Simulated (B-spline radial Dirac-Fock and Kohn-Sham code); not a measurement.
**Binding energies of Es³⁺**

System: the Es³⁺ ion, configuration [Rn] 5f8 7s2 (an excited configuration); nuclear rms radius 5.8505 fm (A = 252).

Input of the calculation (task.json; shells as n, l, electrons):

```json
{"items": [{
  "Z": 99,
  "q": 3,
  "cfg": [[1, 0, 2], [2, 0, 2], [2, 1, 6], [3, 0, 2], [3, 1, 6], [3, 2, 10], [4, 0, 2], [4, 1, 6], [4, 2, 10], [4, 3, 14], [5, 0, 2], [5, 1, 6], [5, 2, 10], [5, 3, 8], [6, 0, 2], [6, 1, 6], [7, 0, 2]],
  "A": 252,
  "rrms": 5.8505,
  "do": ["binding"]
}]}
```

Launch: `python xray_run.py task.json out`

These are calculated numbers from a radial finite-basis atomic code; the model is ΔSCF Dirac-Fock with Breit, self-energy and vacuum polarisation, finite nucleus, configuration average. Electron correlation is not included. Energies are counted from the vacuum level.

All terms are in eV, carry their sign (relaxation lowers the binding energy) and add up to the binding energy; ⟨r⟩ is the mean radius of the orbital in the initial state.

```csv
subshell,−ε (Koopmans),relaxation,Gaunt,retardation,self-energy,vacuum polarisation,binding energy,⟨r⟩ (bohr)
1s,139515.4,-112.03,-689.52,67.21,-463.33,129.64,138447.4,0.012
2s,27053.7,-66.95,-87.38,7.01,-79.86,21.85,26848.4,0.050
2p1/2,26133.7,-73.41,-146.25,12.98,-10.14,3.37,25920.2,0.040
2p3/2,20579.3,-65.65,-88.67,22.06,-7.43,-0.62,20439.0,0.052
3s,7114.4,-38.35,-17.90,1.49,-18.75,5.18,7046.0,0.131
3p1/2,6693.7,-40.19,-29.64,2.09,-2.88,0.89,6624.0,0.123
3p3/2,5377.7,-35.91,-17.42,4.58,-2.02,-0.20,5326.7,0.143
3d3/2,4727.1,-39.94,-13.13,1.33,1.13,-0.23,4676.3,0.123
3d5/2,4474.1,-38.60,-9.27,1.45,0.51,-0.21,4428.0,0.129
4s,1972.0,-18.48,-4.28,0.36,-5.11,1.42,1945.9,0.284
4p1/2,1776.5,-18.76,-7.20,0.47,-0.67,0.23,1750.6,0.281
4p3/2,1416.7,-16.52,-3.78,1.13,-0.45,-0.07,1397.0,0.318
4d3/2,1108.9,-16.98,-2.27,0.19,0.36,-0.08,1090.1,0.312
4d5/2,1044.3,-16.34,-1.32,0.23,0.21,-0.07,1027.0,0.323
4f5/2,638.5,-17.55,-0.04,-0.11,0.34,-0.06,621.1,0.307
4f7/2,620.9,-17.20,0.40,-0.10,0.28,-0.06,604.3,0.312
5s,504.8,-7.72,-0.98,0.07,-1.32,0.37,495.2,0.581
5p1/2,422.2,-7.44,-1.63,0.09,-0.12,0.05,413.2,0.600
5p3/2,330.3,-6.22,-0.75,0.26,-0.06,-0.03,323.5,0.676
5d3/2,206.5,-5.49,-0.28,0.01,0.12,-0.03,200.8,0.740
5d5/2,192.3,-5.15,-0.09,0.03,0.09,-0.03,187.2,0.767
5f,56.61,-3.24,0.18,-0.03,0.08,-0.02,53.58,1.026
6s,111.8,-1.72,-0.18,0.01,-0.28,0.08,109.7,1.246
6p1/2,82.90,-1.58,-0.28,0.01,0.00,0.00,81.05,1.357
6p3/2,64.93,-1.09,-0.10,0.04,0.01,-0.01,63.78,1.570
7s,30.16,-0.15,-0.03,0.00,-0.05,0.01,29.95,2.870
```

For the deepest level, K (1s), the Breit terms make up -0.449 % of the binding energy, QED -0.241 % and orbital relaxation -0.081 %.

Spin-orbit splittings: 2p 5481.2 eV, 3p 1297.3 eV, 3d 248.3 eV, 4p 353.6 eV, 4d 63.14 eV, 4f 16.87 eV, 5p 89.68 eV, 5d 13.61 eV.
